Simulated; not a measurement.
Values are calculated unless marked as measured or tabulated.
All-electron atom: He II in 1s1.

Code: a radial shooting solver on a logarithmic mesh with Libxc functionals. Model: scalar-relativistic Kohn-Sham, PBE, spin-unpolarised, spherical densities, point nucleus; without spin polarisation the odd electron is poorly described.

Energy parts (hartree):
total: -1.90215
kinetic: 1.88785
electron-nucleus: -3.88500
Hartree: 0.60119
exchange-correlation: -0.50619

Orbitals (lengths in bohr, moments of r in powers of bohr; <r^-3> diverges for s and p1/2; r(max) is where P^2 peaks):
[
 {"orbital": "1s", "occ.": "1", "eigenvalue (hartree)": "-1.43800", "<r>": "0.7841", "<r^2>": "0.8306", "<r^-3>": "-", "r(max)": "0.5067"}
]

The highest occupied level is 1s at -39.130 eV. The density falls to 0.001 e/bohr^3 at r = 2.03 bohr. Summed over all electrons, <r^2> = 0.8306 bohr^2, which gives a Langevin (diamagnetic) susceptibility term of -0.658 x 10^-6 cm^3/mol. For comparison, the ionisation energy in NIST's Atomic Spectra Database is 54.418 eV (theoretical). In exact Kohn-Sham theory the highest level is minus the ionisation energy, but local and semilocal functionals leave it too shallow, through self-interaction and a potential that decays too fast; potentials with the right tail come closer.

Timing: the calculation behind this took 0.02 s of wall time on one thread (processor not recorded).
